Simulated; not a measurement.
Results of a calculation; reference values are marked as such.
All-electron atom: Ca2+ in [Ne] 3s1.75 3p6 3d0.25 (fractional occupations, a model configuration). Level of theory: Dirac Kohn-Sham, AM05, spin-unpolarised, spherical densities, finite nucleus; open shells fill j = l - 1/2 first; Fermi nuclear charge, rms radius 3.4776 fm (a radial shooting solver on a logarithmic mesh with Libxc functionals).

Normalised radial functions P(r) = r R(r) (large component), r in bohr:

```
   r/bohr * 3s1/2 (the largest magnitude, 1.04, reaches the edge; | marks zero)
 0.002871                             |*
 0.003263                             | *
 0.003739                             | *
 0.004249                             | *
 0.004868                             | *
 0.005533                             | *
 0.006339                             |  *
 0.007205                             |  *
 0.008254                             |  *
 0.009382                             |   *
  0.01075                             |   *
  0.01222                             |    *
    0.014                             |    *
  0.01603                             |     *
  0.01822                             |     *
  0.02088                             |     *
  0.02373                             |      *
  0.02719                             |      *
   0.0309                             |       *
   0.0354                             |       *
  0.04024                             |       *
   0.0461                             |       *
  0.05239                             |      *
  0.06002                             |     *
  0.06822                             |    *
  0.07816                             |   *
  0.08955                             | *
   0.1018                             *
   0.1166                          *  |
   0.1325                        *    |
   0.1518                     *       |
   0.1726                   *         |
   0.1977                 *           |
   0.2247               *             |
   0.2574               *             |
   0.2926                *            |
   0.3352                   *         |
    0.384                       *     |
   0.4365                            *|
   0.5001                             |    *
   0.5684                             |          *
   0.6512                             |                *
   0.7401                             |                     *
   0.8479                             |                         *
   0.9637                             |                          *
    1.104                             |                         *
    1.255                             |                       *
    1.438                             |                   *
    1.634                             |               *
    1.872                             |           *
    2.145                             |       *
    2.438                             |    *
    2.793                             |  *
    3.174                             |*
    3.636                             |*
    4.133                             *
    4.735                             *
    5.382                             *
    6.166                             *
    7.008                             *
    8.028                             *
    9.125                             *
    10.45                             *
```

3s1/2: eigenvalue -62.667 eV, 2 radial nodes at r = 0.101, 0.451 bohr, <r> = 1.15 bohr, 90 % of the charge inside 1.72 bohr.

Run time: the run behind this took 0.09 s on one thread (processor not recorded).
